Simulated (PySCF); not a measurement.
From one molecule to another.

First species: methylisothiocyanate, C2H3NS.
Bonds: C1–N2, N2–C3 (double), C3–S4 (double). Hydrogens: H5, H6, H7 on C1.

Second species: C₇H₈N₂O.
SMILES: `CC(=O)c1ccnnc1C`

Levels: PBE0/pcSseg-1 for dipole moment, HOMO energy, LUMO energy and HOMO–LUMO gap; GFN2-xTB for rotational constant A and rotational constant C. Geometries: GFN2-xTB. All species are isolated and taken at one optimised geometry, non-relativistic unless stated. Electronic properties by PySCF.

The conformers computed, where there is a choice (atom-mapped SMILES and torsion angles):
- `[CH3:1][C:2](=[O:3])[c:4]1[cH:5][cH:6][n:7][n:8][c:9]1[CH3:10]`: C1–C2–C4–C5 32°

Task: Which has the higher dipole moment?

Result: The second: 4.33 D against 3.43 D, a difference of 0.90 D.

Task: Which of the two has the higher LUMO energy, and by how much?

Result: The first: -0.35 eV against -2.38 eV, a difference of 2.03 eV.

Task: Which of the two has the higher rotational constant C, and by how much?

Result: The first: 2.538 GHz against 0.823 GHz, a difference of 1.715 GHz.

Task: Which has the higher rotational constant A?

Result: The first: 110.111 GHz against 2.292 GHz, a difference of 107.819 GHz.

Task: Which of the two has the higher HOMO–LUMO gap, and by how much?

Result: The first: 6.74 eV against 4.37 eV, a difference of 2.37 eV.

Task: Which has the higher HOMO energy?

Result: The second: -6.75 eV against -7.09 eV, a difference of 0.34 eV.

On the first: In atomic units the dipole is 1.35 e·bohr (1 au = 2.5417 D).

On the second: The dipole equals about 14.4 × 10⁻³⁰ C·m (1 D = 3.33564 × 10⁻³⁰ C·m).

Cost: of two timed runs behind this (PBE0/pcSseg-1 NMR shielding; inputs of 7 to 18 atoms), the shorter took 12 s of wall time and the longer 1.7 min, on one thread (processor not recorded).
